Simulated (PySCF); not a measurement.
## ³¹P chemical shifts

Calculated, not measured (PySCF 2.14.0 with density-fitted response routines): PBE0/pcSseg-1 with gauge-including orbitals, structure optimised with GFN2-xTB. Non-relativistic, a single conformation, equivalent nuclei averaged, in vacuum.

Shieldings were converted by a linear fit to measured shifts: ³¹P: δ = 270.09 − 0.828σ (rms 18.1 ppm, 64 shifts vs H3PO4, solution or neat liquid). Occasional misses reach two or three times the rms, and more in compound classes unlike the fitted ones.

Question: Give the ³¹P shifts of `Cc1cc(C)c(F)[pH]1`.

Answer: 
```tsv
compound	environment	δ (ppm)
Cc1cc(C)c(F)[pH]1	ring phosphorus	-69.3
```

Question: Match the shifts 280.1, 153.8, 125.9, -31.9, -57.1 ppm to `C=Cn1cpc([SiH3])c1F`, `F/C=P/C1=CCCC1`, `CP1C=CC(F)C=C1`, `Cc1cpc([SiH3])c(F)n1`, `Cc1cp(C)cc1F`.

Answer: 280.1: Cc1cpc([SiH3])c(F)n1 (phosphorus bonded to 2 C, in a 6-membered ring); 153.8: F/C=P/C1=CCCC1 (phosphorus bonded to 2 C); 125.9: C=Cn1cpc([SiH3])c1F (phosphorus bonded to 2 C, in a 5-membered ring); -31.9: Cc1cp(C)cc1F (ring phosphorus); -57.1: CP1C=CC(F)C=C1 (phosphorus bonded to 3 C, in a 6-membered ring).

Timing: 6 timed runs behind this (PBE0/pcSseg-1 NMR shielding; inputs of 16 atoms) needed 22 s to 1.8 min of wall time each (median 34 s), on one thread of various Arm Neoverse and Intel Xeon processors (where recorded). Some hosts were shared with other jobs, which can slow a run.
